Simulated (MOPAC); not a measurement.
MOPAC input (PM6):

```
PM6 FORCE THERMO(298,298) PRECISE LET CHARGE=-1 GEO-OK AUX(PRECISION=9) THREADS=1
HO2

O     0.66359607 1   -0.34014577 1    0.01083446 1
O    -0.51914551 1    0.38677539 1   -0.01130373 1
H    -1.17226350 1   -0.35180106 1    0.00318460 1
```

Output:

```
 *******************************************************************************
 **                                                                           **
 **                              MOPAC v23.2.5                                **
 **                                                                           **
 *******************************************************************************
 ** MOPAC's Digital Object Identifier: https://doi.org/10.5281/zenodo.6511958 **
 **                                                                           **
 ** Please cite the open-source release paper for use of this MOPAC version:  **
 ** J. E. Moussa and J. J. P. Stewart (2026)                                  **
 ** MOPAC: An open-source semiempirical molecular orbital program             **
 ** J. Open Source Softw., 11(119), 8025, https://doi.org/10.21105/joss.08025 **
 *******************************************************************************

                              PM6 CALCULATION RESULTS

 *******************************************************************************
 *  PM6        - The PM6 Hamiltonian to be used
 *  GEO-OK     - OVERRIDE INTERATOMIC DISTANCE AND OTHER SAFETY CHECKS
 *
 *
 *
 *                 CHARGE ON SYSTEM = -1
 *
 *
 *
 *  LET        - OVERRIDE SOME SAFETY CHECKS
 *  PRECISE    - TIGHTER CRITERIA TO BE USED
 *  FORCE      - FORCE CALCULATION SPECIFIED
 *  AUX        - OUTPUT AUXILIARY INFORMATION
 *  THERMO     - THERMODYNAMIC QUANTITIES TO BE CALCULATED
 *******************************************************************************
PM6 FORCE THERMO(298,298) PRECISE LET CHARGE=-1 GEO-OK AUX(PRECISION=9) THREADS=1
 HO2

   ATOM   CHEMICAL          X               Y               Z
  NUMBER   SYMBOL      (ANGSTROMS)     (ANGSTROMS)     (ANGSTROMS)

     1       O          0.66359607  *  -0.34014577  *   0.01083446  *
     2       O         -0.51914551  *   0.38677539  *  -0.01130373  *
     3       H         -1.17226350  *  -0.35180106  *   0.00318460  *

          CARTESIAN COORDINATES

    NO.       ATOM           X           Y           Z

     1         O          0.6636     -0.3401      0.0108
     2         O         -0.5191      0.3868     -0.0113
     3         H         -1.1723     -0.3518      0.0032

 General Reference for PM6:
 "Optimization of Parameters for Semiempirical Methods V: Modification of NDDO Approximations
 and Application to 70 Elements", J. J. P. Stewart, J. Mol. Mod., 13, 1173-1213 (2007)
 URL: https://link.springer.com/article/10.1007/s00894-007-0233-4

           Empirical Formula: H O2  =     3 atoms

      MOLECULAR POINT GROUP   :   Cs

      RHF CALCULATION, NO. OF DOUBLY OCCUPIED LEVELS = 7

          HEAT OF FORMATION =     -12.526939 KCALS/MOLE

          CARTESIAN COORDINATE DERIVATIVES

   NUMBER  ATOM         X            Y            Z

     1       O     -0.020904    -0.012695     0.000000
     2       O      0.005890     0.013803     0.000000
     3       H      0.015015    -0.001108     0.000000

 DIPOLE           X         Y         Z       TOTAL
 POINT-CHG.    -0.777     1.090    -0.000     1.339
 HYBRID         0.026     0.292    -0.000     0.293
 SUM           -0.751     1.382    -0.000     1.573

          GRADIENT NORM =   0.03240

          MOLECULAR WEIGHT =   33.01

          ROTATIONAL CONSTANTS IN CM(-1)

          A =   19.20064975   B =    1.04094576   C =    0.98741401

           PRINCIPAL MOMENTS OF INERTIA IN UNITS OF 10**(-40)*GRAM-CM**2

          A =        1.4579   B =       26.8917   C =       28.3496

          ORIENTATION OF MOLECULE IN FORCE CALCULATION

    NO.       ATOM         X         Y         Z

     1          O      -0.7206   -0.0297    0.0000
     2          O       0.6678   -0.0297    0.0000
     3          H       0.8373    0.9417   -0.0000

    FIRST DERIVATIVES WILL BE USED IN THE CALCULATION OF SECOND DERIVATIVES

    FOR POINT-GROUP Cs   THERE ARE   2 UNIQUE SYMMETRY FUNCTIONS.

(To convert to Hartree/Bohr^2, multiply by (10^(-21) x N x a0^2)/(4.184 x 627.51) =  0.0642)

           FORCE MATRIX IN MILLIDYNES/ANGSTROM

                  O  1       O  2       H  3
 ------------------------------------------
     O    1   5.544236
     O    2   4.541910   6.375438
     H    3   1.309714   3.740412   4.002471

          HEAT OF FORMATION =     -12.526939 KCALS/MOLE

          ZERO POINT ENERGY       7.170 KCAL/MOL

           NORMAL COORDINATE ANALYSIS (Total motion = 1 Angstrom)

   Root No.       1         2         3

                 1 A'      2 A'      3 A'

                 987.4    1403.4    2624.8

   x  O    1   -0.3107   -0.0607   -0.0108
   y  O    1    0.0158   -0.0393   -0.0018
   z  O    1   -0.0000    0.0000    0.0000
   x  O    2    0.3331    0.0062   -0.0018
   y  O    2   -0.0166    0.0490   -0.0556
   z  O    2    0.0000   -0.0000    0.0000
   x  H    3   -0.3552    0.8646    0.1998
   y  H    3    0.0140   -0.1544    0.9117
   z  H    3   -0.0000    0.0000   -0.0000

           MASS-WEIGHTED COORDINATE ANALYSIS (NORMAL COORDINATES)

   Root No.       1         2         3

                 1 A'      2 A'      3 A'

                 987.4    1403.4    2624.8

   x  O    1   -0.6686   -0.2558   -0.0449
   y  O    1    0.0339   -0.1657   -0.0074
   z  O    1   -0.0000    0.0000    0.0000
   x  O    2    0.7167    0.0262   -0.0074
   y  O    2   -0.0358    0.2067   -0.2308
   z  O    2    0.0000   -0.0000    0.0000
   x  H    3   -0.1918    0.9149    0.2080
   y  H    3    0.0076   -0.1634    0.9494
   z  H    3   -0.0000    0.0000   -0.0000

          DESCRIPTION OF VIBRATIONS

 VIBRATION          1    1A'         ATOM PAIR     ENERGY CONTRIBUTION    RADIAL
 FREQUENCY           987.45         O 1 -- O 2         +73.2% ( 99.9%)     99.7%
 TRANSITION DIPOLE   0.6749         O 2 -- H 3         +26.8% ( 60.5%)      1.6%
 TRAVEL (Ang.)       0.0957
 REDUCED MASS        7.4579
 EFFECTIVE MASS     15.7626
 FORCE CONSTANT      4.2844

 VIBRATION          2    2A'         ATOM PAIR     ENERGY CONTRIBUTION    RADIAL
 FREQUENCY          1403.38         O 2 -- H 3         +95.6% ( 91.5%)      4.8%
 TRANSITION DIPOLE   0.4035         O 1 -- O 2          +4.4% ( 19.6%)     36.4%
 TRAVEL (Ang.)       0.2285
 REDUCED MASS        0.9201
 EFFECTIVE MASS      2.1723
 FORCE CONSTANT      1.0676

 VIBRATION          3    3A'         ATOM PAIR     ENERGY CONTRIBUTION    RADIAL
 FREQUENCY          2624.78         O 2 -- H 3         +99.6% ( 99.8%)    100.0%
 TRANSITION DIPOLE   0.3271         O 1 -- O 2          +0.4% (  6.0%)      2.7%
 TRAVEL (Ang.)       0.1649
 REDUCED MASS        0.9449
 EFFECTIVE MASS      1.3732
 FORCE CONSTANT      3.8355

      SYMMETRY NUMBER FOR POINT-GROUP Cs  =  1

          SYSTEM IS A GROUND STATE

 HO2

          MOLECULE IS NOT LINEAR

          THERE ARE  3 GENUINE VIBRATIONS IN THIS SYSTEM
          THIS THERMODYNAMICS CALCULATION IS LIMITED TO
          MOLECULES WHICH HAVE NO INTERNAL ROTATIONS

                    CALCULATED THERMODYNAMIC PROPERTIES
                                          *
   TEMP. (K)   PARTITION FUNCTION   H.O.F.    ENTHALPY  HEAT CAPACITY ENTROPY
                                   KCAL/MOL   CAL/MOLE    CAL/K/MOL  CAL/K/MOL

 298.00  VIB.     0.1010D+01                    28.8157     0.4960     0.1159
         ROT.     0.1189D+04                   888.2803     2.9808    17.0524
         INT.     0.1201D+04                   917.0960     3.4768    17.1684
         TRA.     0.1833D+27                  1480.4672     4.9680    36.4116
         TOT.                      -12.527    2397.5632     8.4448    53.5800

   *: NOTE: HEATS OF FORMATION ARE RELATIVE TO THE
            ELEMENTS IN THEIR STANDARD STATE AT 298K
              (=  Standard Enthalpy of Formation).

            Hvib:  Zero-point energy is not included.
                   frequencies of less than zero cm-1 are not included.
            Hrot = (3/2)RT
            Htra = (3/2)RT + pV = (5/2)RT

            Heat capacity is Cp, not Cv

          For more information, see: HTTP://OpenMOPAC.net/Manual/thermochemistry.html

           FORCE CONSTANT IN CARTESIAN COORDINATES (Millidynes/A)

    ATOM   CHEMICAL       X               Y               Z
   NUMBER   SYMBOL  FORCE CONSTANT  FORCE CONSTANT  FORCE CONSTANT

      1       O        5.453522        0.525042        0.000136
      2       O        4.738895        4.264710       -0.000082
      3       H        1.177183        3.718878        0.000101

 **********************
 *                    *
 * JOB ENDED NORMALLY *
 *                    *
 **********************

 == MOPAC DONE ==
```

The dipole moment of an ion depends on the origin.
